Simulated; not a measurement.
## Molecular dynamics of BFH₄SSi₂

Input:

```yaml
crystal:
  periodic: [false, false, false]
  atoms:
    - { symbol: F, position_ang: [0.945049, 2.055374, -1.290233] }
    - { symbol: Si, position_ang: [0.90618, 0.852748, -0.13479] }
    - { symbol: Si, position_ang: [0.497349, -1.342068, -0.337181] }
    - { symbol: B, position_ang: [-0.715125, -0.031737, 0.457048] }
    - { symbol: S, position_ang: [-2.435692, 0.126544, 0.614104] }
    - { symbol: H, position_ang: [1.982501, 1.078297, 0.837792] }
    - { symbol: H, position_ang: [1.375629, -2.120632, 0.528923] }
    - { symbol: H, position_ang: [0.067303, -2.160795, -1.467482] }
    - { symbol: H, position_ang: [-2.534693, 1.495969, 0.774719] }
basis:
  gaussian: { orbitals: STO-3G }
hamiltonian:
  xc: pbe
md:
  timestep: 0.25
  n_steps: 320
  ensemble: nve
  temperature: 700.0
  initial_velocities: maxwell_boltzmann
  seed: 313761
```

Launched with:

```bash
$ dft run input.yaml --threads 1 --pin off --max-ram 2048MiB --backend cpu --events-out ev --progress --plain --runs-dir out
```

It starts from a relaxed structure.

Output, in part (step lines, the closing report, with atoms numbered from 0):

```
md step     0: t =     0.00 fs  T =   700.0 K  F+E_penalty+E_count = -29680.06945851 eV  E_kin = 0.633374 eV  conserved = -29679.43608451 eV  (22 SCF iters)
md step     1: t =     0.25 fs  T =   696.4 K  F+E_penalty+E_count = -29680.06616274 eV  E_kin = 0.630074 eV  conserved = -29679.43608849 eV  (25 SCF iters)
md step     2: t =     0.50 fs  T =   685.7 K  F+E_penalty+E_count = -29680.05649459 eV  E_kin = 0.620425 eV  conserved = -29679.43606915 eV  (25 SCF iters)
md step     3: t =     0.75 fs  T =   668.4 K  F+E_penalty+E_count = -29680.04082468 eV  E_kin = 0.604799 eV  conserved = -29679.43602561 eV  (25 SCF iters)
md step     4: t =     1.00 fs  T =   645.4 K  F+E_penalty+E_count = -29680.01990438 eV  E_kin = 0.583945 eV  conserved = -29679.43595919 eV  (25 SCF iters)
md step     5: t =     1.25 fs  T =   617.8 K  F+E_penalty+E_count = -29679.99484505 eV  E_kin = 0.558972 eV  conserved = -29679.43587257 eV  (22 SCF iters)
md step     6: t =     1.50 fs  T =   587.2 K  F+E_penalty+E_count = -29679.96706564 eV  E_kin = 0.531294 eV  conserved = -29679.43577155 eV  (22 SCF iters)
md step     7: t =     1.75 fs  T =   555.4 K  F+E_penalty+E_count = -29679.93820239 eV  E_kin = 0.502538 eV  conserved = -29679.43566397 eV  (21 SCF iters)
[... lines left out ...]
md step   317: t =    79.25 fs  T =   472.3 K  F+E_penalty+E_count = -29679.86315098 eV  E_kin = 0.427320 eV  conserved = -29679.43583114 eV  (22 SCF iters)
md step   318: t =    79.50 fs  T =   455.9 K  F+E_penalty+E_count = -29679.84831810 eV  E_kin = 0.412542 eV  conserved = -29679.43577575 eV  (21 SCF iters)
md step   319: t =    79.75 fs  T =   438.1 K  F+E_penalty+E_count = -29679.83212327 eV  E_kin = 0.396410 eV  conserved = -29679.43571360 eV  (22 SCF iters)
md step   320: t =    80.00 fs  T =   419.9 K  F+E_penalty+E_count = -29679.81557846 eV  E_kin = 0.379930 eV  conserved = -29679.43564799 eV  (25 SCF iters)
Total energy: -29679.81559952 eV, -1090.7131055806 hartree
Atom 0 at     0.957250     2.036552    -1.314253 Å, force    -0.044275    -0.412368     0.625806 eV/Å
Atom 1 at     0.892146     0.861795    -0.099285 Å, force    -0.211027     0.434844    -0.589577 eV/Å
Atom 2 at     0.510068    -1.336771    -0.384339 Å, force     1.233142     0.424405     2.787553 eV/Å
Atom 3 at    -0.722406    -0.070233     0.488910 Å, force     0.299301     0.108913    -0.541711 eV/Å
Atom 4 at    -2.442674     0.136416     0.628139 Å, force    -0.092746     1.174442    -0.403175 eV/Å
Atom 5 at     1.951305     1.112152     0.902742 Å, force    -0.059920    -0.133867    -0.283035 eV/Å
Atom 6 at     1.455779    -2.018464     0.591380 Å, force    -0.770453     0.501387    -0.834835 eV/Å
Atom 7 at     0.130315    -2.308717    -1.324201 Å, force    -0.470464    -0.845078    -1.188075 eV/Å
Atom 8 at    -2.539821     1.561837     0.493339 Å, force     0.116441    -1.252678     0.427050 eV/Å
Dipole moment:    -0.135383     0.186057     0.002087 e Å
```

The steps, from the saved trajectory:

| time (fs) | T (K) | potential energy less start (eV) | conserved less start (meV/atom) |
| --- | --- | --- | --- |
| 0.0 | 700 | 0.000 | 0.00 |
| 2.5 | 472 | 0.207 | 0.08 |
| 5.0 | 490 | 0.190 | 0.02 |
| 7.5 | 320 | 0.344 | 0.05 |
| 10.0 | 163 | 0.487 | 0.07 |
| 12.5 | 303 | 0.360 | 0.01 |
| 15.0 | 168 | 0.482 | 0.07 |
| 17.5 | 269 | 0.390 | 0.03 |
| 20.0 | 312 | 0.352 | 0.04 |
| 22.5 | 268 | 0.392 | 0.07 |
| 25.0 | 435 | 0.240 | 0.02 |
| 27.5 | 373 | 0.296 | 0.05 |
| 30.0 | 350 | 0.317 | 0.05 |
| 32.5 | 389 | 0.282 | 0.03 |
| 35.0 | 300 | 0.363 | 0.06 |
| 37.5 | 389 | 0.281 | 0.04 |
| 40.0 | 414 | 0.259 | 0.03 |
| 42.5 | 337 | 0.329 | 0.06 |
| 45.0 | 401 | 0.271 | 0.03 |
| 47.5 | 339 | 0.327 | 0.05 |
| 50.0 | 324 | 0.340 | 0.05 |
| 52.5 | 388 | 0.282 | 0.03 |
| 55.0 | 295 | 0.367 | 0.06 |
| 57.5 | 364 | 0.305 | 0.03 |
| 60.0 | 364 | 0.305 | 0.04 |
| 62.5 | 286 | 0.375 | 0.06 |
| 65.0 | 392 | 0.279 | 0.02 |
| 67.5 | 265 | 0.394 | 0.06 |
| 70.0 | 289 | 0.373 | 0.05 |
| 72.5 | 367 | 0.302 | 0.03 |
| 75.0 | 302 | 0.361 | 0.07 |
| 77.5 | 484 | 0.196 | 0.02 |
| 80.0 | 420 | 0.254 | 0.05 |

All steps were run. The conserved energy stayed within 0.083 meV per atom of its start (net change 0.049 meV per atom), so the integration is sound. The temperature averaged 0.50 of the 700 K drawn at the start: a run that starts near a minimum puts about half its kinetic energy into the potential. A run of 0.08 ps of so small a system gives no equilibrium averages. Limits of this set-up: minimal basis.

The same pairs are bonded in the first frame and the last. Pairs count as bonded within 1.25 times the sum of covalent radii (0.12 Å more for H–H).

Last frame:

```xyz
9
Properties=species:S:1:pos:R:3
F 0.957 2.037 -1.314
Si 0.892 0.862 -0.099
Si 0.510 -1.337 -0.384
B -0.722 -0.070 0.489
S -2.443 0.136 0.628
H 1.951 1.112 0.903
H 1.456 -2.018 0.591
H 0.130 -2.309 -1.324
H -2.540 1.562 0.493
```

Run time: 9.4 min on 1 thread of Arm Neoverse V2, with other jobs on the host, peak memory 0.093 GiB.
